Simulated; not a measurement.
Cost and result up the ladder for trans-MnBr(phosphinine)(CO)4 (C₉H₅BrMnO₄P) (21 atoms). Total charge 0; singlet. Geometry: PBE-D4/def2-SVP.

Cartesian coordinates in Å:
```
Br 4.190 1.333 -1.087
C -1.209 0.575 1.288
C -2.495 0.074 1.525
C -3.077 -0.978 0.797
C -2.413 -1.634 -0.253
C -1.119 -1.316 -0.684
C 2.705 -0.621 0.624
C 1.310 1.897 -1.665
C 1.962 -0.613 -1.867
C 1.893 1.839 0.868
Mn 1.856 0.590 -0.481
O 3.255 -1.371 1.309
O 0.987 2.720 -2.409
O 2.027 -1.372 -2.738
O 1.913 2.624 1.717
P -0.174 -0.056 0.045
H -0.826 1.406 1.901
H -3.085 0.539 2.333
H -4.095 -1.301 1.061
H -2.939 -2.452 -0.772
H -0.666 -1.882 -1.513
```

The program on 2 threads of AMD EPYC 7R13 on a shared host and a share (18 GiB) of an NVIDIA H100 80GB HBM3. Times are rough, and most runs start from the orbitals of an earlier one. No level here is sound enough to serve as a yardstick. Binding counts from free atoms at the same level (Br doublet, C triplet, Mn sextet, O triplet, P quartet, H doublet; other spins of the atoms weren't run), without zero-point energy or a counterpoise term.

Single mean-field runs in def2-TZVP are fitted with def2-universal-jkfit. No other spin state of charge 0 was run. Another isomer (singlet) lies 0.26 eV lower at PBE0-D4/def2-TZVP; other spin states weren't run for this one.

Run but left out: HF/STO-3G (restricted singlet, unstable in another Hartree–Fock run and untested here); MP2/def2-TZVP, CCSD(T)/def2-SVP (restricted singlet, unstable towards broken spin symmetry).

```
                         level  functions  wall time  binding energy per atom (eV)                        remarks
             PBE0-D4/def2-TZVP        563      2.9 s                          5.01  restricted SCF unstable in HF
              PBE0-D4/def2-SVP        288      3.1 s                          5.06  restricted SCF unstable in HF
PBE-D4/def2-TZVP (with forces)        563      3.4 s                          5.32  restricted SCF unstable in HF
           r2SCAN-D4/def2-TZVP        563      3.5 s                          5.06  restricted SCF unstable in HF
               PBE-D4/def2-SVP        288      3.8 s                          5.39  restricted SCF unstable in HF
              B97M-V/def2-TZVP        563      7.5 s                          4.99  restricted SCF unstable in HF
```
